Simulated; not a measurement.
Results of a calculation; reference values are marked as such.
Q: Isoelectronic series with 77 electrons, all held in the configuration [Xe] 4f14 5d7 6s2, which need not be the ground one along the series. Level of theory: scalar-relativistic Kohn-Sham, SCAN, spin-polarised, spherical densities, finite nucleus; open shells are filled with parallel spins first (spin-orbit coupling, left out, can overturn this in heavy ions); meta-GGA in the generalised Kohn-Sham scheme; Fermi nuclear charge, rms radius of each element as measured or else 0.836 A^(1/3) + 0.57 fm (a radial shooting solver on a logarithmic mesh with Libxc functionals). Total energies (hartree) and orbital eigenvalues (hartree):

| ion | E (hartree) | 5d down | 6s down | 6s up |
|---|---|---|---|---|
| Ir | -17826.8496 | -0.22504 | -0.23115 | -0.25968 |
| Pb5+ | -20871.8336 | -3.08954 | -2.38157 | -2.40096 |
| Fr10+ | -24222.6561 | -7.37821 | -5.62328 | -5.63298 |
| U15+ | -27896.3426 | -12.85892 | -9.83118 | -9.82699 |
| Bk20+ | -31915.7223 | -19.46225 | -14.99051 | -14.96855 |
| No25+ | -36306.4334 | -27.15905 | -21.11944 | -21.07834 |
| Bh30+ | -41103.3679 | -35.93618 | -28.25848 | -28.20136 |
| Ts40+ | -52101.8275 | -56.71489 | -45.83327 | -45.77945 |

Estimate the row of Cn35+.

A: E (hartree) -46349.2645; 5d down -45.78852; 6s down -36.46775; 6s up -36.40400.

Timing: 9 timed runs behind this took 0.22 to 0.34 s of wall time each (median 0.25 s), on one thread (processor not recorded).
